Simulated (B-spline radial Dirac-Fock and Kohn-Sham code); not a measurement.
# Compton profile of Pu⁷⁵⁺

System: the Pu⁷⁵⁺ ion, configuration [Ar] 3d1.

Method: the impulse approximation on Dirac-Fock densities. Computed with a radial atomic solver. pz is in atomic units of momentum; subshell profiles are per electron, for a selection of subshells; open shells are spread over both j values by their weights.

```csv
pz,J total,J 1s1/2,J 3s1/2,J 3d5/2
0,0.4701,0.00718,0.0520,0.0223
0.87,0.4690,0.00718,0.0515,0.0223
1.2,0.4679,0.00717,0.0510,0.0223
1.8,0.4651,0.00717,0.0498,0.0223
2.6,0.4596,0.00716,0.0475,0.0223
3.7,0.4488,0.00715,0.0432,0.0223
5.3,0.4265,0.00713,0.0357,0.0222
7.6,0.3829,0.00707,0.0242,0.0220
11,0.3048,0.00696,0.0114,0.0209
16,0.2021,0.00673,0.00494,0.0167
22,0.1301,0.00636,0.00452,0.0100
32,0.07562,0.00560,0.00233,0.00299
46,0.03714,0.00443,0.000363,0.000461
66,0.01512,0.00295,0.000149,4.10e-05
94,0.005798,0.00157,0.000112,2.67e-06
```

J(0) = 0.4701. The 3p3/2 subshell gives the largest part, 29 %.

Mean momentum ⟨p⟩ by subshell (a.u.): 1s1/2 116, 2s1/2 41.7, 2p1/2 53.8, 2p3/2 42.8, 3s1/2 22.1, 3p1/2 26.0, 3p3/2 22.8, 3d3/2 27.2, 3d5/2 26.2.
